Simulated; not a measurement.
Results of a calculation; reference values are marked as such.
The rhenium ion Re3+, configuration [Kr] 4d10 4f14 5s2 5p5 5d4 6d1 (not the ground configuration). Level of theory: Dirac Kohn-Sham, PBE, spin-unpolarised, spherical densities, point nucleus; open shells fill j = l - 1/2 first (a radial shooting solver on a logarithmic mesh with Libxc functionals).

Normalised radial functions P(r) = r R(r) (large component), r in bohr:

r,6d3/2
0.003729,0.0001
0.005136,0.0003
0.007016,0.0006
0.009585,0.0013
0.0131,0.0028
0.01789,0.0060
0.02464,0.0125
0.03366,0.0245
0.04598,0.0445
0.06282,0.0728
0.08582,0.1021
0.1172,0.1119
0.1615,0.0708
0.2206,-0.0293
0.3013,-0.1391
0.4117,-0.1596
0.5624,-0.0349
0.7684,0.1695
1.058,0.3063
1.446,0.2384
1.975,-0.0416
2.698,-0.3925
3.686,-0.5830
5.035,-0.4578
6.934,-0.1811
9.473,-0.0323
12.94,-0.0020

6d3/2: eigenvalue -15.204 eV, 3 radial nodes at r = 0.204, 0.595, 1.90 bohr, <r> = 4.08 bohr, 90 % of the charge inside 5.80 bohr.

Cost: the run behind this took 0.18 s (wall time) on one thread (processor not recorded).
